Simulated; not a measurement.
Program: an electronic-structure code. Geometries: PBE0-D4/def2-TZVP. ΔE: electronic, gas phase. CCSD(T)/CBS adds triple-zeta CCSD(T) − MP2 to the extrapolated MP2 energy (def2 sets, frozen cores). Functionals use def2-TZVPP. B3LYP here is the variant with VWN-RPA as its local correlation; programs differ in this. One conformer a species, not always the lowest.

Reaction (formal exchange of groups at the Si–O bond): `CCB(O)O[SiH3]` + `FC(F)[SiH3]` → `FC(F)[SiH2][SiH3]` + `CCB(O)O`

| level | ΔE (kJ/mol) |
| --- | --- |
| r2SCAN-D4 | 75.3 |
| B3LYP | 83.0 |
| SCS-MP2/def2-TZVPP | 95.8 |
| HF/def2-QZVPP | 111.0 |

Task: What does CCSD(T)/CBS give? (Best estimate.)

Result: the program gave: +83.7 kJ/mol. The listed levels differ from it by -8.4, -0.7, 12.1, 27.3 kJ/mol.

Largest T1 diagnostic among the species: 0.013.

From PBE to PBE0 (25 % exact exchange), in def2-TZVPP and without D4, ΔE moves by +7.7 kJ/mol. In def2-TZVPP, CCSD(T) changes the Hartree–Fock value by −25.3 kJ/mol (the triples alone add −3.2 kJ/mol) and MP2 changes it by −17.9 kJ/mol.

CCSD(T)/CBS has its own doubt, a few kJ/mol and more with outer-core shells, so smaller differences from it don't rank the levels.

Wall times of runs on species here: PBE0-D4/def2-TZVP vibrational analysis (2 runs), 77 s to 4.5 min each. They ran on 2 to 4 threads of AMD EPYC 7B13 or Intel Xeon at 2.5 GHz. Shared hosts; development build.
